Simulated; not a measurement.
The numbers below are computed, except where a source is named.
The helium ion He+, configuration 1s1.

Level of theory: scalar-relativistic Kohn-Sham, AM05, spin-unpolarised, spherical densities, point nucleus; without spin polarisation the odd electron is poorly described (a radial shooting solver on a logarithmic mesh with Libxc functionals).

Energy parts (eV):
total: -51.128
kinetic: 50.369
electron-nucleus: -104.689
Hartree: 16.221
exchange-correlation: -13.029

Orbitals (lengths in bohr, moments of r in powers of bohr; <r^-3> diverges for s and p1/2; r(max) is where P^2 peaks; r(90%) holds 90 % of the orbital's charge):
| orbital | occ. | eigenvalue (eV) | r(max) | <r^-3> | r(90%) |
|---|---|---|---|---|---|
| 1s | 1 | -38.5226 | 0.5132 | - | 1.41 |

The highest occupied level is 1s at -38.523 eV. For comparison, the ionisation energy in NIST's Atomic Spectra Database is 54.418 eV (theoretical). In exact Kohn-Sham theory the highest level is minus the ionisation energy, but local and semilocal functionals leave it too shallow, through self-interaction and a potential that decays too fast; potentials with the right tail come closer.

The run behind this needed 0.03 s of wall time on one thread (processor not recorded).
